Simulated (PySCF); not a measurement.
Working out the ionisation energy of Po²⁺

Po²⁺ [Xe] 4f14 5d10 6s2 6p2 (3P) → Po³⁺ [Xe] 4f14 5d10 6s2 6p1 (2P). Computed with PySCF 2.14 in aug-cc-pVQZ-PP with ECP60MDF, with a scalar-relativistic core potential. Frozen: 5s2 5p6 5d10. Energies in hartree (1 hartree = 27.21139 eV):

| part | Po²⁺ (lower) | Po³⁺ (upper) |
| --- | --- | --- |
| UHF | -235.817995 | -234.877109 |
| MP2 opposite-spin | -0.035718 | -0.029228 |
| MP2 same-spin | -0.007400 | -0.002275 |

**Question.** What does Hartree-Fock give?

**Answer.** (-234.877109) − (-235.817995) = 0.940886 hartree = 25.603 eV.

**Question.** What do MP2 and SCS-MP2 (6/5 opposite-spin, 1/3 same-spin) give?

**Answer.** The opposite-spin parts differ by 0.177 eV and the same-spin parts by 0.139 eV. MP2: 25.603 + (0.177) + (0.139) = 25.919 eV. SCS-MP2: 25.603 + 1.2 × (0.177) + (0.139)/3 = 25.862 eV.

Reference: 27.3 ± 0.7 eV (semi-empirical (NIST evaluation); NIST Atomic Spectra Database, ionization energies), between the lowest levels; spin-orbit coupling is absent from the calculation.

What remains against the reference includes basis incompleteness, the frozen core and correlation beyond second order.
